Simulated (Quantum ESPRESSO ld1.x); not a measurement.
All-electron atom: Pa7+ in [Hg] 6p4.

All-electron calculation, non-relativistic Kohn-Sham, PBEsol, spin-unpolarised, spherical densities, point nucleus; relativity is left out, which matters for an element this heavy. Program: ld1.x of Quantum ESPRESSO 7.5.

Energy parts (eV):
| part | energy |
|---|---|
| total | -680161.8 |
| kinetic | 680015.7 |
| electron-nucleus | -1606345.7 |
| Hartree | 257571.4 |
| exchange-correlation | -11403.2 |

Orbitals (lengths in bohr, moments of r in powers of bohr; r(90%) holds 90 % of the orbital's charge):
1s: occ. 2; eigenvalue (eV) -98255.0; r(90%) 0.0295
2s: occ. 2; eigenvalue (eV) -17069.4; r(90%) 0.107
2p: occ. 6; eigenvalue (eV) -16511.3; r(90%) 0.0946
3s: occ. 2; eigenvalue (eV) -4347.82; r(90%) 0.252
3p: occ. 6; eigenvalue (eV) -4075.43; r(90%) 0.244
3d: occ. 10; eigenvalue (eV) -3566.15; r(90%) 0.220
4s: occ. 2; eigenvalue (eV) -1152.20; r(90%) 0.528
4p: occ. 6; eigenvalue (eV) -1027.17; r(90%) 0.534
4d: occ. 10; eigenvalue (eV) -794.195; r(90%) 0.542
4f: occ. 14; eigenvalue (eV) -472.193; r(90%) 0.550
5s: occ. 2; eigenvalue (eV) -316.884; r(90%) 1.08
5p: occ. 6; eigenvalue (eV) -268.760; r(90%) 1.13
5d: occ. 10; eigenvalue (eV) -184.705; r(90%) 1.28
5f: occ. 0; eigenvalue (eV) -88.9753; r(90%) 1.77
6s: occ. 2; eigenvalue (eV) -109.514; r(90%) 2.19
6p: occ. 4; eigenvalue (eV) -93.7318; r(90%) 2.37
6d: occ. 0; eigenvalue (eV) -68.1459; r(90%) 2.83
7s: occ. 0; eigenvalue (eV) -53.3522; r(90%) 3.94

The highest occupied level is 6p at -93.732 eV. For comparison, the ionisation energy in NIST's Atomic Spectra Database is 99 eV (theoretical). In exact Kohn-Sham theory the highest level is minus the ionisation energy, but local and semilocal functionals leave it too shallow, through self-interaction and a potential that decays too fast; potentials with the right tail come closer.

Beside tabulated values, note that spin-unpolarised runs miss the spin-polarisation part of the exchange energy of open shells.

Timing: the run behind this took 0.92 s of wall time on one thread (processor not recorded).
